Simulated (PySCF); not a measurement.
Ga(H)2(OH)(PH3) (GaH6OP), SMILES P.[OH][GaH2] (of its parts, which are bonded in the computed structure), neutral, multiplicity 1. Atoms are numbered in the order given.

```xyz
9

Ga    -0.6053    -0.0475     0.6458
H     -0.0434    -0.9871     1.7791
H     -1.9776    -0.1994    -0.0971
O      0.0772     1.6406     0.5360
H      0.7704     1.8151     1.1846
P      1.0025    -0.6840    -1.4198
H      2.3671    -0.3652    -1.1920
H      0.7819     0.2101    -2.4984
H      1.2116    -1.8651    -2.1867
```
Charge 0, spin multiplicity 1.

Coordinates come from a B3LYP-D3(BJ)/def2-SVP optimisation. The structure was generated by enumeration; whether it is a known compound was not checked.

The numbers are results of HF/pcSseg-1 in PySCF, not measurements.

GIAO shieldings, no solvent; atoms listed in one row are averaged. δ = σ(ref) − σ: ¹H against TMS (σ = 31.99 ppm); ¹⁷O against H2O (σ = 333.0 ppm); ³¹P against PH3 (σ = 598.4 ppm), references at their B3LYP-D3(BJ)/def2-TZVP geometries, non-relativistic.

Computed chemical shifts:
```csv
nucleus,atoms,count,δ (ppm)
¹H,H2,1,4.56
¹H,H3,1,4.48
¹H,"H7, H8, H9",3,3.44
¹H,H5,1,0.49
¹⁷O,O4,1,-2.0
³¹P,P6,1,47.9
```
